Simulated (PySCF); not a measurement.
C8H12.
Z-matrix (Å and degrees, GFN2-xTB geometry), rows numbered from 1:
```
C 
C   1  1.3235
C   2  1.5046  1  122.52
C   3  1.5286  2  111.84  1  -116.85
C   2  1.4926  1  121.79  3  -178.87
C   5  1.5014  2  119.66  1  -116.40
C   6  1.4946  5   96.28  2   160.33
C   6  1.4848  5   60.28  2   109.95
H   1  1.0774  2  121.84  3    -0.52
H   1  1.0770  2  121.82  3   179.30
H   3  1.0934  2  109.12  1   122.66
H   3  1.0915  2  109.37  1     4.62
H   4  1.0869  3  110.70  2   -63.28
H   4  1.0876  3  110.25  2   176.81
H   4  1.0879  3  110.25  2    56.96
H   5  1.0909  2  113.26  1    99.21
H   6  1.0685  5  131.82  8  -124.53
H   7  1.0828  6  117.72  8  -107.54
H   7  1.0854  6  118.99  8   108.51
H   8  1.0679  5  131.85  6   124.55
```

NICS = −σ at a ghost point: NICS(0) at the centroid of the ring atoms, NICS(1) 1 Å to either side along the normal of their mean plane, zz for the tensor component along that normal. Level: GIAO PBE0/pcSseg-1 (PySCF, non-relativistic, gas phase) on the GFN2-xTB geometry, one conformer.

Ring bond lengths (Å), with Mayer bond orders in brackets: C5–C6 1.501 (0.94), C6–C8 1.485 (0.81), C8–C5 1.499 (0.96); C6–C7 1.495 (0.98), C7–C8 1.495 (0.98), C8–C6 1.485 (0.81).

Task: Give the NICS values of each ring in ppm.

Result: 
```
    ring                                            type  NICS(0)  NICS(1), two faces  NICS(1)zz, two faces  rms pucker (Å)  centre to ring atoms, mean (Å)
C5–C6–C8  3-membered carbocycle; formal bonds all single    -46.6        -7.8 / -14.8         -19.1 / -20.9            0.00                            0.86
C6–C7–C8  3-membered carbocycle; formal bonds all single    -47.0        -14.9 / -8.3         -21.4 / -23.5            0.00                            0.86
```

Task: What do they say, and how far can they be read as aromaticity?

Result: 
- C5–C6–C8: mean NICS(1)zz -20.0 ppm, shielded. C5, C6, C8 have four or more neighbours; no verdict on aromaticity is drawn. NICS(0) lies 35 ppm below the mean NICS(1).
- C6–C7–C8: mean NICS(1)zz -22.4 ppm, shielded. C6, C7, C8 have four or more neighbours; no verdict on aromaticity is drawn. NICS(0) lies 35 ppm below the mean NICS(1).

Task: At the first NICS(1) probe listed for ring C6–C7–C8, 1 Å off the ring, what do the in-plane components average?

Result: The isotropic value is a third of the trace: (3 × -14.9 − (-21.4))/2 = -11.7 ppm.

Task: List the ring angles and the Hirshfeld charges of the ring atoms.

Result: 
- C5–C6–C8: C5 59.3° (-0.030 e), C6 60.3° (-0.058 e), C8 60.4° (-0.056 e); sum 180.0° against 180° for a flat convex ring.
- C6–C7–C8: C6 60.2° (-0.058 e), C7 59.6° (-0.082 e), C8 60.2° (-0.056 e); sum 180.0° against 180° for a flat convex ring.

Task: How shielded are the nuclei of the rings and their hydrogens (means over atoms taken as equivalent)?

Result: 
| atoms | environment | σ isotropic (ppm) |
| --- | --- | --- |
| C5 | allylic carbon | 139.2 |
| C6 (×2) | sp3 carbon at a ring junction | 182.9 |
| C7 | three-membered-ring carbon | 160.5 |
| H16 | methine hydrogen | 30.45 |
| H17 (×2) | methine hydrogen | 29.91 |
| H18 | methylene hydrogen | 30.58 |
| H19 | methylene hydrogen | 31.49 |

On an Arm Neoverse V2 with one thread, no GPU, shared host with 32 logical CPUs at a one-minute load of 16, this took 27 s wall and 0.93 GiB of memory at its peak. This is the whole shielding run at PBE0/pcSseg-1, SCF included.
